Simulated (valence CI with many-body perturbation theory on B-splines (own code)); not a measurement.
## E1 line list for Ds29+

Calculated by configuration interaction combined with many-body perturbation theory (CI+MBPT): three valence electrons over a frozen Dirac-Fock core [Xe] 4f14 5d10, radial functions for each j: 7 s, 7 p, 7 d, 7 f, 4 g, 2 h, with the one-electron correlation potential Σ1 (screened to all orders), the two-electron term Σ2, the three-electron term Σ3, Breit, model QED; selected single and double excitations, second order for the rest, scaled by the run's own slope (own B-spline code, finite nucleus).

No measured spectrum was set against this ion. As an estimate, large intervals hold to a few tenths of a per cent, small ones and those within an open d or f shell to about a per cent. Excitations out of the core, of the other parity, are not computed and may begin above about 154 eV (a cautious bound); beyond it only levels of the ground parity were kept, without lifetimes. The start configuration was taken from a lighter ion of the sequence.

Lines 151 to 200 of 569 in falling wavelength, among levels below 1239600 cm⁻¹, chosen from the strongest by gf and those to the six lowest levels. Wavelengths and rates use the calculated energies. Electric multipoles are in the length gauge, E1 and E2 with the static RPA response of the core. Weak lines are less certain than strong ones. Lines between different terms over intervals too small for the method are left out, as are lines whose strength nearly cancels. The highest levels of a list are the least certain.

Levels are named by their leading jj configuration (3d3/2^4 stands for four electrons in 3d with j = 3/2), which in mixed levels can hold well under half, so a name can repeat and another be missing. Letters in brackets count levels of one name in rising energy.

| λ vac (nm) | Upper | Lower | A (s⁻¹) | S (a.u.) |
| --- | --- | --- | --- | --- |
| 24.88 | (5f5/2 6p1/2^2) J=5/2 | (5f5/2 6s 6p1/2) J=3/2 | 8.34e+09 | 3.80e-01 |
| 24.87 | (5f5/2 6p1/2 6p3/2) J=9/2 | (5f5/2 6s 6p3/2) J=9/2 | 8.05e+09 | 6.12e-01 |
| 24.86 | (5f7/2 6p1/2 6p3/2) J=5/2 [b] | (5f7/2 6s 6p3/2) J=3/2 | 8.69e+09 | 3.95e-01 |
| 24.78 | (5f5/2 5f7/2 6p1/2) J=7/2 [b] | (5f5/2 5f7/2 6s) J=9/2 [a] | 3.03e+09 | 1.82e-01 |
| 24.76 | (5f7/2 6p1/2 6p3/2) J=5/2 [a] | (5f7/2 6s 6p3/2) J=7/2 | 1.01e+10 | 4.54e-01 |
| 24.75 | (5f7/2 6p1/2^2) J=7/2 | (5f7/2 6s 6p1/2) J=7/2 [b] | 1.36e+10 | 8.16e-01 |
| 24.75 | (5f7/2 6p1/2 6p3/2) J=9/2 [a] | (5f7/2 6s 6p3/2) J=7/2 | 2.69e+08 | 2.01e-02 |
| 24.72 | (5f7/2 6p1/2 6p3/2) J=9/2 [a] | (5f7/2 6s 6p3/2) J=9/2 | 2.65e+09 | 1.98e-01 |
| 24.70 | (5f5/2 5f7/2 6p1/2) J=3/2 [b] | (5f5/2 5f7/2 6s) J=5/2 [b] | 1.89e+09 | 5.61e-02 |
| 24.70 | (5f5/2 5f7/2 6p1/2) J=3/2 [b] | (5f5/2 5f7/2 6s) J=3/2 [a] | 2.30e+09 | 6.85e-02 |
| 24.69 | (5f7/2 6p1/2 6p3/2) J=9/2 [a] | (5f7/2 6s 6p3/2) J=11/2 | 1.14e+10 | 8.47e-01 |
| 24.69 | (5f7/2 6p1/2^2) J=7/2 | (5f7/2 6s 6p1/2) J=5/2 | 9.11e+09 | 5.41e-01 |
| 24.54 | (5f5/2 6p1/2 6p3/2) J=5/2 [b] | (5f5/2 6s 6p3/2) J=3/2 [a] | 4.45e+09 | 1.95e-01 |
| 24.50 | (5f5/2 6p1/2^2) J=5/2 | (5f5/2 6s 6p1/2) J=7/2 | 1.80e+10 | 7.82e-01 |
| 24.49 | (5f5/2 6p1/2 6p3/2) J=7/2 [b] | (5f5/2 6s 6p3/2) J=9/2 | 1.25e+10 | 7.23e-01 |
| 24.48 | (5f5/2 6p1/2 6p3/2) J=3/2 [a] | (5f5/2 6s 6p3/2) J=5/2 [a] | 4.19e+09 | 1.21e-01 |
| 24.41 | (5f7/2 6p1/2^2) J=7/2 | (5f7/2 6s 6p1/2) J=9/2 | 1.74e+10 | 9.98e-01 |
| 24.38 | (5f7/2 6p1/2 6p3/2) J=7/2 [b] | (5f7/2 6s 6p3/2) J=7/2 | 3.18e+09 | 1.82e-01 |
| 24.35 | (5f7/2 6p1/2 6p3/2) J=7/2 [b] | (5f7/2 6s 6p3/2) J=9/2 | 1.80e+09 | 1.03e-01 |
| 24.30 | (5f7/2 6p1/2 6p3/2) J=9/2 [b] | (5f7/2 6s 6p3/2) J=7/2 | 2.77e+09 | 1.97e-01 |
| 24.28 | (5f7/2 6p1/2 6p3/2) J=9/2 [b] | (5f7/2 6s 6p3/2) J=9/2 | 5.23e+09 | 3.69e-01 |
| 24.27 | (5f5/2 6p1/2 6p3/2) J=3/2 [b] | (5f5/2 6s 6p3/2) J=1/2 | 5.15e+09 | 1.46e-01 |
| 24.24 | (5f7/2 6p1/2 6p3/2) J=9/2 [b] | (5f7/2 6s 6p3/2) J=11/2 | 1.80e+09 | 1.27e-01 |
| 24.11 | (5f5/2 6p1/2 6p3/2) J=5/2 [b] | (5f5/2 6s 6p3/2) J=5/2 [a] | 4.75e+08 | 1.97e-02 |
| 24.06 | (5f5/2 5f7/2 6p1/2) J=13/2 | (5f5/2 5f7/2 6s) J=11/2 [a] | 4.09e+08 | 3.94e-02 |
| 24.02 | (5f5/2 6p1/2 6p3/2) J=5/2 [b] | (5f5/2 6s 6p3/2) J=7/2 [a] | 5.32e+09 | 2.18e-01 |
| 24.00 | (5f7/2 6p1/2 6p3/2) J=3/2 | (5f7/2 6s 6p3/2) J=5/2 | 4.63e+09 | 1.26e-01 |
| 23.98 | (5f5/2 6p1/2 6p3/2) J=9/2 | (5f5/2 6s 6p3/2) J=7/2 [a] | 1.58e+09 | 1.08e-01 |
| 23.96 | (5f7/2 6p1/2 6p3/2) J=11/2 | (5f7/2 6s 6p3/2) J=9/2 | 1.03e+09 | 8.41e-02 |
| 23.95 | (5f7/2 6p1/2 6p3/2) J=5/2 [b] | (5f7/2 6s 6p3/2) J=5/2 | 1.49e+09 | 6.05e-02 |
| 23.93 | (5f7/2 6p1/2 6p3/2) J=11/2 | (5f7/2 6s 6p3/2) J=11/2 | 9.11e+09 | 7.39e-01 |
| 23.91 | (5f5/2 5f7/2 6p1/2) J=5/2 [b] | (5f5/2 5f7/2 6s) J=7/2 [a] | 1.36e+09 | 5.50e-02 |
| 23.89 | (5f5/2 5f7/2 6p1/2) J=11/2 [b] | (5f5/2 5f7/2 6s) J=9/2 [a] | 1.89e+08 | 1.52e-02 |
| 23.83 | (5f5/2 6p1/2 6p3/2) J=1/2 | (5f5/2 6s 6p3/2) J=1/2 | 2.80e+09 | 3.75e-02 |
| 23.72 | (5f5/2 6p1/2 6p3/2) J=7/2 [b] | (5f5/2 6s 6p3/2) J=5/2 [a] | 5.04e+08 | 2.66e-02 |
| 23.64 | (5f5/2 5f7/2 6p1/2) J=3/2 [b] | (5f5/2 5f7/2 6s) J=5/2 [a] | 5.21e+08 | 1.36e-02 |
| 23.57 | (5f7/2^2 6p1/2) J=11/2 | (5f5/2 5f7/2 6s) J=11/2 [b] | 2.71e+08 | 2.10e-02 |
| 23.50 | (5f5/2 6p1/2 6p3/2) J=3/2 [b] | (5f5/2 6s 6p3/2) J=5/2 [a] | 4.55e+09 | 1.16e-01 |
| 23.47 | (5f5/2 6p1/2 6p3/2) J=1/2 | (5f5/2 6s 6p3/2) J=3/2 [a] | 7.08e+09 | 9.03e-02 |
| 23.22 | (5f5/2 5f7/2 6p1/2) J=7/2 [a] | (5f5/2^2 6s) J=5/2 | 2.88e+08 | 1.42e-02 |
| 23.11 | (5f5/2 6p1/2^2) J=5/2 | (5f5/2 6s 6p1/2) J=5/2 [a] | 1.65e+09 | 6.05e-02 |
| 23.04 | (5f7/2 6p1/2^2) J=7/2 | (5f7/2 6s 6p1/2) J=7/2 [a] | 1.31e+09 | 6.31e-02 |
| 22.87 | (5f7/2 6p1/2 6p3/2) J=7/2 [b] | (5f5/2 6s 6p3/2) J=5/2 [b] | 4.78e+08 | 2.26e-02 |
| 22.76 | (5f7/2 6p1/2 6p3/2) J=5/2 [b] | (5f5/2 6s 6p3/2) J=3/2 [b] | 6.00e+08 | 2.10e-02 |
| 22.73 | (5f5/2 5f7/2 6p1/2) J=11/2 [a] | (5f5/2^2 6s) J=9/2 | 5.62e+08 | 3.91e-02 |
| 22.72 | (5f7/2^2 6p1/2) J=13/2 | (5f5/2 5f7/2 6s) J=13/2 | 2.28e+08 | 1.85e-02 |
| 22.45 | (5f7/2^2 6p1/2) J=5/2 | (5f5/2 5f7/2 6s) J=3/2 [b] | 4.22e+08 | 1.41e-02 |
| 22.43 | (5f5/2 5f7/2 6p1/2) J=7/2 [b] | (5f5/2^2 6s) J=5/2 | 2.82e+08 | 1.26e-02 |
| 22.26 | (5f7/2^2 6p1/2) J=9/2 | (5f5/2 5f7/2 6s) J=7/2 [b] | 3.86e+08 | 2.10e-02 |
| 22.23 | (5f5/2 5f7/2 6p1/2) J=9/2 [a] | (5f5/2^2 6s) J=7/2 | 1.01e+07 | 5.50e-04 |

The run behind this took 95 s of wall time on one thread of Intel Xeon at 2.3 GHz. The host was shared with other jobs.
